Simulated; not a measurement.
`[NH2][AlH][CH2][SiH2]Cl` → `[NH2][AlH]`• + `[CH2][SiH2]Cl`•  (homolysis of the Al–C bond)

Computed with an electronic-structure code on PBE0-D4/def2-TZVP structures; ΔE is electronic, products minus reactants. CCSD(T)/CBS adds triple-zeta CCSD(T) − MP2 to the extrapolated MP2 energy (def2 sets, frozen cores). Functionals use def2-TZVPP. B3LYP here is the variant with VWN-RPA as its local correlation; programs differ in this. No spin–orbit coupling; open shells (•) take unrestricted orbitals. Each species was taken in one conformer, which may not be the lowest.

| level | ΔE (kcal/mol) | difference from CCSD(T)/CBS |
| --- | --- | --- |
| PBE-D4 | 85.6 | -4.2 |
| B3LYP-D4 | 84.8 | -5.0 |
| ωB97X-V | 89.8 | 0.0 |
| B2PLYP | 84.5 | -5.3 |
| PBE | 82.9 | -6.9 |
| HF/def2-TZVPP | 59.2 | -30.6 |
| MP2/def2-TZVPP | 90.6 | 0.8 |
| CCSD/def2-TZVPP | 85.0 | -4.8 |
| MP2/def2-QZVPP | 92.0 | 2.2 |
| CCSD/CBS(def2) | 87.4 | -2.4 |
| CCSD(T)/CBS | 89.8 | 0 |

Largest T1 diagnostic among the species: 0.015.

In def2-TZVPP, CCSD(T) changes the Hartree–Fock value by +28.3 kcal/mol (the triples alone add +2.4 kcal/mol) and MP2 changes it by +31.5 kcal/mol; breaking electron pairs costs correlation energy, which Hartree–Fock lacks. The D4 term adds +4.2 kcal/mol with B3LYP and +2.4 kcal/mol with PBE0; it sums over pairs of atoms, weighted by their polarisabilities, and B3LYP, whose exchange is more repulsive, gets the larger term.

CCSD(T)/CBS has its own doubt, a few kJ/mol and more with outer-core shells, so smaller differences from it don't rank the levels.

Wall times of runs on species here (5 to 12 atoms): PBE-D4/def2-TZVPP single point (3 runs), 0.95 to 2.6 s each; B3LYP-D4/def2-TZVPP single point (3 runs), 1.2 to 5.5 s each; PBE0-D4/def2-TZVP relaxation (3 runs), 5.5 to 61 s each; CCSD(T)/def2-TZVPP single point (3 runs), 6.5 s to 2 min each. They ran on 2 to 4 threads of Intel Xeon Platinum 8488C (where recorded). Some hosts were shared with other jobs. The program was a development build.
